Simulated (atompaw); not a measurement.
**Cutoff test, uranium, PAW (atompaw)**

| Item | Value |
| --- | --- |
| Element | U (Z = 92) |
| Generator | atompaw 4.2.0.5 |
| Type | PAW |
| Functional | PBE |
| Relativity | scalar-relativistic |
| Frozen core | [Xe] 4f14 5d10 |
| Valence charge | 14 |
| Reference configuration | 5f2.5 6s2 6p6 6d1.5 7s2 7p0 |
| Partial waves | 6s (bound): rc 1.80 bohr; 7s (bound): rc 2.60 bohr; 6p (bound): rc 3.00 bohr; 7p (bound, empty): rc 2.80 bohr; 6d (bound): rc 3.00 bohr; 6d channel at 0.25 Ry: rc 3.00 bohr; 5f (bound): rc 3.00 bohr; 5f channel at 3 Ry: rc 3.00 bohr |
| Local potential | troulliermartins scheme with l = 4 at 1 Ry, radius 2.85 bohr |
| Core correction | smooth core density matched at 2.65 bohr |
| Augmentation charge | sinc compensation charge, radius 2.75 bohr; PAW radius 3.00 bohr; waves and projectors: custom polynom2 7 10 vanderbiltortho |

The pseudo-atom Hamiltonian at the reference potential is diagonalised in spherical Bessel functions j_l(qr) that vanish at 20 bohr, with q² up to the cutoff. All-electron valence levels (Ry): 6s -3.6185, 7s -0.3250, 6p -1.7836, 7p -0.0875, 6d -0.1994, 5f -0.3531.

Question: How do the lowest levels (Ry) of each channel move with the cutoff, and are there ghosts?

Answer:

```json
{"cutoff (Ry)": "8", "s #1": "-3.6150", "s #2": "-0.3220", "p #1": "-1.7691", "p #2": "-0.0852", "d #1": "-0.1856", "d #2": "0.0495", "f #1": "-0.3246", "f #2": "0.0961", "Σ f·Δε (mRy)": "192.6"}
{"cutoff (Ry)": "15", "s #1": "-3.6172", "s #2": "-0.3241", "p #1": "-1.7806", "p #2": "-0.0870", "d #1": "-0.1976", "d #2": "0.0487", "f #1": "-0.3501", "f #2": "0.0958", "Σ f·Δε (mRy)": "32.7"}
{"cutoff (Ry)": "25", "s #1": "-3.6183", "s #2": "-0.3248", "p #1": "-1.7829", "p #2": "-0.0874", "d #1": "-0.1990", "d #2": "0.0487", "f #1": "-0.3522", "f #2": "0.0958", "Σ f·Δε (mRy)": "8.5"}
{"cutoff (Ry)": "35", "s #1": "-3.6184", "s #2": "-0.3250", "p #1": "-1.7834", "p #2": "-0.0874", "d #1": "-0.1993", "d #2": "0.0486", "f #1": "-0.3527", "f #2": "0.0958", "Σ f·Δε (mRy)": "3.0"}
{"cutoff (Ry)": "50", "s #1": "-3.6185", "s #2": "-0.3250", "p #1": "-1.7836", "p #2": "-0.0875", "d #1": "-0.1994", "d #2": "0.0486", "f #1": "-0.3530", "f #2": "0.0958", "Σ f·Δε (mRy)": "1.0"}
{"cutoff (Ry)": "70", "s #1": "-3.6185", "s #2": "-0.3250", "p #1": "-1.7836", "p #2": "-0.0875", "d #1": "-0.1994", "d #2": "0.0486", "f #1": "-0.3531", "f #2": "0.0958", "Σ f·Δε (mRy)": "0.4"}
{"cutoff (Ry)": "400", "s #1": "-3.6185", "s #2": "-0.3250", "p #1": "-1.7836", "p #2": "-0.0875", "d #1": "-0.1994", "d #2": "0.0486", "f #1": "-0.3531", "f #2": "0.0958", "Σ f·Δε (mRy)": "0.0"}
```

Result: no extra level below or beside the all-electron valence levels (s, p, d, f tested); 10 mRy is reached at 25 Ry and 1 mRy at 55 Ry.

The atompaw run behind this needed 27 s of wall time on one thread (processor not recorded).
